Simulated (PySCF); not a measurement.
Members of one series of related molecules.

All values: PBE0/pcSseg-1 (PySCF) at GFN2-xTB geometries, gas phase, one conformer each.

**Question.** Rank by HOMO energy, lowest first.
A. `C=C1C[C@](C#N)(C(=C)C)[SiH2]1`
B. `C=C1C[C@@](C#N)(C(F)F)[SiH2]1`
C. `C=C1C[C@](C#N)(O[SiH3])[SiH2]1`
D. `C=C1C[C@](C#N)(CO)[SiH2]1`

**Answer.** B (-8.14 eV), D (-7.97 eV), C (-7.74 eV), A (-7.45 eV).

**Question.** Rank by LUMO energy, lowest first.
A. `C=C1C[C@@](C#N)(CC#N)[SiH2]1`
B. `C=C1C[C@](C#N)(C(=C)C)[SiH2]1`
C. `C=C1C[C@](C#N)(OCC)[SiH2]1`

**Answer.** A (-1.20 eV), C (-1.03 eV), B (-0.91 eV).

**Question.** Rank by HOMO–LUMO gap, lowest first.
A. `[SiH2]1[C@@](CC1=C)(C#N)O[SiH3]`
B. `C=C1C[C@](C#N)(OCC)[SiH2]1`
C. `C=C1C[C@](C#N)(CO)[SiH2]1`

**Answer.** B (6.39 eV), A (6.59 eV), C (6.95 eV).

All values together:

```json
{"SMILES": "C=C1C[C@@H](C#N)[SiH2]1", "change": "parent", "formula": "C5H7NSi", "μ (D)": "4.58", "HOMO (eV)": "-7.97", "LUMO (eV)": "-0.99", "lowest IAO charge (e)": "-0.419 (C)", "highest IAO charge (e)": "+0.758 (Si)", "lowest Hirshfeld charge (e)": "-0.250 (N)", "highest Hirshfeld charge (e)": "+0.372 (Si)"}
{"SMILES": "C=C1C[C@](C#N)(OCC)[SiH2]1", "change": "H on C replaced by OC2H5", "formula": "C7H11NOSi", "μ (D)": "3.47", "HOMO (eV)": "-7.42", "LUMO (eV)": "-1.03", "lowest IAO charge (e)": "-0.422 (C)", "highest IAO charge (e)": "+0.712 (Si)", "lowest Hirshfeld charge (e)": "-0.226 (N)", "highest Hirshfeld charge (e)": "+0.344 (Si)"}
{"SMILES": "C=C1C[C@@](C#N)(C(F)F)[SiH2]1", "change": "H on C replaced by CHF2", "formula": "C6H7F2NSi", "μ (D)": "4.04", "HOMO (eV)": "-8.14", "LUMO (eV)": "-1.17", "lowest IAO charge (e)": "-0.304 (F)", "highest IAO charge (e)": "+0.756 (Si)", "lowest Hirshfeld charge (e)": "-0.230 (N)", "highest Hirshfeld charge (e)": "+0.362 (Si)"}
{"SMILES": "C=C1C[C@](C#N)(O[SiH3])[SiH2]1", "change": "H on C replaced by OSiH3", "formula": "C5H9NOSi2", "μ (D)": "3.61", "HOMO (eV)": "-7.74", "LUMO (eV)": "-1.15", "lowest IAO charge (e)": "-0.626 (O)", "highest IAO charge (e)": "+0.866 (Si)", "lowest Hirshfeld charge (e)": "-0.221 (N)", "highest Hirshfeld charge (e)": "+0.377 (Si)"}
{"SMILES": "C=C1C[C@@](C#N)(CC#N)[SiH2]1", "change": "H on C replaced by CH2CN", "formula": "C7H8N2Si", "μ (D)": "1.50", "HOMO (eV)": "-8.10", "LUMO (eV)": "-1.20", "lowest IAO charge (e)": "-0.283 (C)", "highest IAO charge (e)": "+0.747 (Si)", "lowest Hirshfeld charge (e)": "-0.235 (N)", "highest Hirshfeld charge (e)": "+0.364 (Si)"}
{"SMILES": "C=C1C[C@](C#N)(C(=C)C)[SiH2]1", "change": "H on C replaced by isopropenyl", "formula": "C8H11NSi", "μ (D)": "4.07", "HOMO (eV)": "-7.45", "LUMO (eV)": "-0.91", "lowest IAO charge (e)": "-0.423 (C)", "highest IAO charge (e)": "+0.743 (Si)", "lowest Hirshfeld charge (e)": "-0.242 (N)", "highest Hirshfeld charge (e)": "+0.360 (Si)"}
{"SMILES": "C=C1C[C@](C#N)(CO)[SiH2]1", "change": "H on C replaced by CH2OH", "formula": "C6H9NOSi", "μ (D)": "3.72", "HOMO (eV)": "-7.97", "LUMO (eV)": "-1.02", "lowest IAO charge (e)": "-0.542 (O)", "highest IAO charge (e)": "+0.743 (Si)", "lowest Hirshfeld charge (e)": "-0.245 (N)", "highest Hirshfeld charge (e)": "+0.365 (Si)"}
```

Conformers: `[CH2:1]=[C:2]1[CH2:3][C@:4]([C:5]#[N:6])([O:7][CH2:8][CH3:9])[SiH2:10]1` with C3–C4–O7–C8 -179°, C4–O7–C8–C9 172°; `[CH2:1]=[C:2]1[CH2:3][C@@:4]([C:5]#[N:6])([CH:7]([F:8])[F:9])[SiH2:10]1` with C3–C4–C7–F8 52°; `[CH2:1]=[C:2]1[CH2:3][C@:4]([C:5]#[N:6])([O:7][SiH3:8])[SiH2:9]1` with C3–C4–O7–Si8 -179°; `[CH2:1]=[C:2]1[CH2:3][C@@:4]([C:5]#[N:6])([CH2:7][C:8]#[N:9])[SiH2:10]1` with C3–C4–C7–C8 55°; `[CH2:1]=[C:2]1[CH2:3][C@:4]([C:5]#[N:6])([C:7](=[CH2:8])[CH3:9])[SiH2:10]1` with C3–C4–C7–C8 13°, C1–C2–C3–C4 165°, C2–C3–C4–C5 -100°, C3–C4–Si10–C2 -9°, C1–C2–Si10–C4 -167°; `[CH2:1]=[C:2]1[CH2:3][C@:4]([C:5]#[N:6])([CH2:7][OH:8])[SiH2:9]1` with C3–C4–C7–O8 62°, C4–C7–O8–H 60°.

**Question.** Give the shifts from the parent, `C=C1C[C@@H](C#N)[SiH2]1`.

**Answer.** 
| SMILES | change in μ (D) | change in HOMO (eV) | change in LUMO (eV) |
| --- | --- | --- | --- |
| C=C1C[C@](C#N)(OCC)[SiH2]1 | -1.11 | +0.55 | -0.04 |
| C=C1C[C@@](C#N)(C(F)F)[SiH2]1 | -0.54 | -0.17 | -0.18 |
| C=C1C[C@](C#N)(O[SiH3])[SiH2]1 | -0.97 | +0.23 | -0.16 |
| C=C1C[C@@](C#N)(CC#N)[SiH2]1 | -3.08 | -0.13 | -0.21 |
| C=C1C[C@](C#N)(C(=C)C)[SiH2]1 | -0.51 | +0.52 | +0.08 |
| C=C1C[C@](C#N)(CO)[SiH2]1 | -0.86 | 0.00 | -0.03 |

Run times: 7 timed runs behind this (PBE0/pcSseg-1 NMR shielding; inputs of 14 to 21 atoms) took 35 s to 1.9 min of wall time each (median 77 s), on one thread of Arm Neoverse N1. The hosts were shared with other jobs.
